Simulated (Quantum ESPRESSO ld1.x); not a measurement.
The numbers below are computed, except where a source is named.
Pa41+, 50 electrons, occupied as [Kr] 4d10 4f4. Level of theory: scalar-relativistic Kohn-Sham, LDA (Slater exchange, VWN5 correlation), spin-polarised, spherical densities, point nucleus; open shells are filled with parallel spins first (ld1.x of Quantum ESPRESSO 7.5).

Normalised radial functions P(r) = r R(r), r in bohr:

| r | 4s up | 4d down |
|---|---|---|
| 0.001831 | 0.4296 | 0.0003 |
| 0.002328 | 0.4839 | 0.0006 |
| 0.002959 | 0.5353 | 0.0011 |
| 0.003792 | 0.5786 | 0.0021 |
| 0.004821 | 0.6019 | 0.0039 |
| 0.006128 | 0.5949 | 0.0072 |
| 0.00779 | 0.5427 | 0.0135 |
| 0.009904 | 0.4294 | 0.0249 |
| 0.01259 | 0.2425 | 0.0453 |
| 0.016 | -0.0202 | 0.0810 |
| 0.02035 | -0.3383 | 0.1414 |
| 0.02587 | -0.6568 | 0.2391 |
| 0.03288 | -0.8783 | 0.3877 |
| 0.0418 | -0.8766 | 0.5951 |
| 0.05314 | -0.5461 | 0.8495 |
| 0.06755 | 0.1058 | 1.0992 |
| 0.08588 | 0.8645 | 1.2361 |
| 0.1092 | 1.3088 | 1.1072 |
| 0.1388 | 1.0165 | 0.5854 |
| 0.1778 | -0.1088 | -0.3375 |
| 0.2261 | -1.4268 | -1.3132 |
| 0.2874 | -2.1342 | -1.9193 |
| 0.3654 | -1.8718 | -1.8609 |
| 0.4645 | -1.0654 | -1.2691 |
| 0.5905 | -0.3842 | -0.5914 |
| 0.7506 | -0.0811 | -0.1748 |
| 0.9542 | -0.0089 | -0.0294 |

4s up: eigenvalue -2866.3 eV, 3 radial nodes at r = 0.0157, 0.0653, 0.174 bohr, <r> = 0.312 bohr, 90 % of the charge inside 0.443 bohr. 4d down: eigenvalue -2185.5 eV, 1 radial node at r = 0.164 bohr, <r> = 0.333 bohr, 90 % of the charge inside 0.486 bohr.

Run time: the calculation behind this took 0.86 s (wall time) on one thread (processor not recorded).
